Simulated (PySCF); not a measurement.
## Spin-rotation constants: SMILES N(/C(C)=O)=C/C(C)=C\Cl, C₆H₈ClNO

Cartesian coordinates in Å; atom numbers follow the order of the lines, from 1:
```xyz
17

C     2.5866   -0.6791   -0.1559
C     1.7008    0.3590    0.5098
O     1.8043    0.6780    1.6734
N     0.9295    1.0153   -0.3847
C    -0.2825    1.0790   -0.7124
C    -1.3810    0.2787   -0.1852
C    -1.0817   -0.7183    0.8915
C    -2.6338    0.4413   -0.6307
Cl   -3.1096    1.5466   -1.8478
H     3.4641   -0.1739   -0.5549
H     2.9100   -1.4010    0.5888
H     2.0690   -1.1755   -0.9729
H    -0.5386    1.8004   -1.4839
H    -0.3743   -1.4630    0.5286
H    -0.6254   -0.2180    1.7442
H    -1.9860   -1.2241    1.2172
H    -3.4583   -0.1336   -0.2351
```

Method: GIAO HF/pcSseg-1 magnetisability, rotational g tensor and spin-rotation constants, non-relativistic, gas phase (PySCF). Geometry: GFN2-xTB.

**Question.** Give the nuclear spin-rotation constants along the inertial axes (H = +C I·J) beside the isotropic shieldings.

**Answer.** Rotational constants 3.3302, 0.6208, 0.5783 GHz. A star marks the isotopologue with that one atom substituted, in its own axes.
| atom | isotope | Caa (kHz) | Cbb (kHz) | Ccc (kHz) | mean (kHz) | σ (ppm) |
| --- | --- | --- | --- | --- | --- | --- |
| N4 | 14N | 1.046 | 0.126 | 0.044 | 0.405 | -124.5 |
| Cl9 | 35Cl | 0.698 | 0.112 | 0.086 | 0.299 | 841.3 |
| H10 | 1H | -0.229 | -0.003 | -0.063 | -0.098 | 29.2 |
| H11 | 1H | -0.128 | -0.026 | -0.065 | -0.073 | 30.0 |
| H12 | 1H | -0.217 | -0.078 | -0.007 | -0.101 | 30.5 |
| H13 | 1H | -0.058 | 0.017 | -0.058 | -0.033 | 23.9 |
| H14 | 1H | -0.228 | -0.065 | -0.021 | -0.104 | 30.7 |
| H15 | 1H | -0.216 | -0.056 | -0.018 | -0.097 | 29.6 |
| H16 | 1H | -0.267 | -0.001 | -0.071 | -0.113 | 30.4 |
| H17 | 1H | -0.237 | 0.032 | -0.062 | -0.089 | 25.5 |
| C1 | 13C* | 0.473 | 0.104 | 0.073 | 0.217 | 165.4 |
| C2 | 13C* | 1.645 | 0.164 | 0.224 | 0.678 | 8.5 |
| O3 | 17O* | -1.772 | -0.137 | -0.329 | -0.746 | -141.7 |
| C5 | 13C* | 1.338 | 0.270 | 0.092 | 0.567 | 42.8 |
| C6 | 13C* | 1.069 | 0.307 | 0.077 | 0.485 | 53.6 |
| C7 | 13C* | 0.437 | 0.082 | 0.076 | 0.198 | 174.8 |
| C8 | 13C* | 0.962 | 0.298 | 0.103 | 0.455 | 52.3 |

For the geometry as given, no vibrational averaging.

Timing: the PySCF run behind this (17 atoms in its input) took 36 s of wall time on one thread of Arm Neoverse N1, with a peak memory of 0.89 GiB. The host was shared, so the time is rough.
